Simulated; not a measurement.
Born–Oppenheimer molecular dynamics of Cl₂GaH₃ (6 atoms, charge 0, multiplicity 1). It starts at the highest image of a converged band, a first-order saddle point between two minima.

Method: RKS BLYP-D4/def2-SVP.

| Quantity | Value |
| --- | --- |
| ensemble | NVE (velocity Verlet) |
| time step | 0.5 fs |
| steps asked | 200 |
| starting velocities drawn for | 300 K |
| seed | 7765 |

First frame:

```xyz
6
Properties=species:S:1:pos:R:3
Ga -0.022 -0.365 -0.124
Cl -0.112 0.030 2.378
H 1.380 0.050 -0.662
Cl -1.931 0.222 -0.978
H -0.165 -1.897 0.634
H -0.173 -1.295 1.590
```

(1) What does the run give?

(2) What happens to the structure?

(3) How do temperature and energy run in time?

## Answers

(1) The run went to its last step.

```json
{"steps done": "200", "time covered": "100 fs", "mean temperature over the second half": "677 K", "spread of the potential energy over the second half": "4.2 meV per atom", "mean potential energy of the second half above the start": "-32.5 meV per atom"}
```

The conserved energy stayed within 0.095 meV per atom of its start (net change -0.035 meV per atom), so the integration is sound. The kinetic energy rose, since the run started high on the potential surface and went downhill. It ends in pieces (ClGaH2 + ClH), so much of that is their flight and rotation, not heat. A run of 0.1 ps of so small a system gives no equilibrium averages. The orbitals stay closed-shell, which can raise the energy where a bond breaks towards radicals; this wasn't checked here.

(2) Between its relaxed ends the band would form Ga1–H5, Cl2–H6 and break Ga1–Cl2, H5–H6. These pairs go: Ga1–H5 1.72 → 1.53 Å, Cl2–H6 1.54 → 1.34 Å, Ga1–Cl2 2.53 → 3.36 Å, H5–H6 1.13 → 4.25 Å. In the last frame they stand as after the step (other bonds may differ from the relaxed reactants and products). It ends as ClGaH2 + ClH. Pairs count as bonded within 1.25 times the sum of covalent radii (0.12 Å more for H–H). Another seed would give other details.

(3) 
| time (fs) | T (K) | potential energy less start (eV) | conserved less start (meV/atom) |
| --- | --- | --- | --- |
| 0.0 | 300 | 0.000 | 0.00 |
| 5.0 | 190 | 0.057 | 0.01 |
| 10.0 | 196 | 0.054 | 0.01 |
| 15.0 | 211 | 0.046 | 0.01 |
| 20.0 | 318 | -0.009 | -0.01 |
| 25.0 | 379 | -0.041 | 0.02 |
| 30.0 | 455 | -0.080 | 0.03 |
| 35.0 | 571 | -0.140 | -0.02 |
| 40.0 | 678 | -0.196 | -0.06 |
| 45.0 | 702 | -0.208 | -0.04 |
| 50.0 | 735 | -0.225 | -0.05 |
| 55.0 | 589 | -0.149 | 0.05 |
| 60.0 | 623 | -0.167 | 0.04 |
| 65.0 | 612 | -0.161 | 0.01 |
| 70.0 | 694 | -0.204 | -0.07 |
| 75.0 | 749 | -0.232 | -0.09 |
| 80.0 | 675 | -0.194 | 0.01 |
| 85.0 | 685 | -0.199 | 0.02 |
| 90.0 | 607 | -0.159 | 0.06 |
| 95.0 | 724 | -0.219 | -0.01 |
| 100.0 | 754 | -0.235 | -0.04 |

Time of the run: 3.1 min on 2 threads of Arm Neoverse V2, with other jobs on the host, peak memory 0.14 GiB.
